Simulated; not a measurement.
Consider the ligand exchange at the Si–C bond: `[SiH3]C1(Cl)[SiH2][SiH2]1` + `C[O][Mg][OH]` → `C[O][Mg][O][SiH3]` + `ClC1[SiH2][SiH2]1`.

Gas-phase electronic energies from the program, PBE0-D4/def2-TZVP geometries. CBS: MP2 limit from def2 TZ/QZ plus the TZ coupled-cluster correction, frozen cores. For Mg outer-core shells are correlated without core-valence functions, which leaves a few kJ/mol of doubt a bond. One conformer a species, not always the lowest. Close contacts that the SMILES don't draw, and that count in the energies: H···Si 1.61 Å in `[SiH3]C1(Cl)[SiH2][SiH2]1`; H···Si 1.61 Å in `ClC1[SiH2][SiH2]1`.

| species | CCSD(T)/CBS(def2) energy (Eh) |
| --- | --- |
| `[SiH3]C1(Cl)[SiH2][SiH2]1` | -1369.21325 |
| `C[O][Mg][OH]` | -390.77688 |
| `C[O][Mg][O][SiH3]` | -681.10456 |
| `ClC1[SiH2][SiH2]1` | -1078.92575 |

(1) Work out ΔE.

Largest T1 diagnostic among the species: 0.015.

Answers

(1) ΔE = (-681.10456) + (-1078.92575) − (-1369.21325) − (-390.77688) = -0.04018 Eh = -105.5 kJ/mol.

From PBE to PBE0 (25 % exact exchange), in def2-TZVPP and without D4, ΔE moves by −4.8 kJ/mol. The D4 term adds +14.4 kJ/mol with B3LYP and +7.9 kJ/mol with PBE0; it sums over pairs of atoms, weighted by their polarisabilities, and B3LYP, whose exchange is more repulsive, gets the larger term.

B3LYP here is the variant with VWN-RPA as its local correlation; programs differ in this.

Wall-clock times of runs on species here (8 to 12 atoms): PBE0-D4/def2-TZVPP single point (4 runs), 2.1 to 5 s each on 2 to 4 threads; CCSD(T)/def2-TZVPP single point (4 runs), 2.1 s to 4 min each on 2 to 4 threads, plus one NVIDIA H100 GPU for one of the runs. They ran on various AMD EPYC and Arm Neoverse processors. The hosts and some GPUs were shared, and the program was a development build.
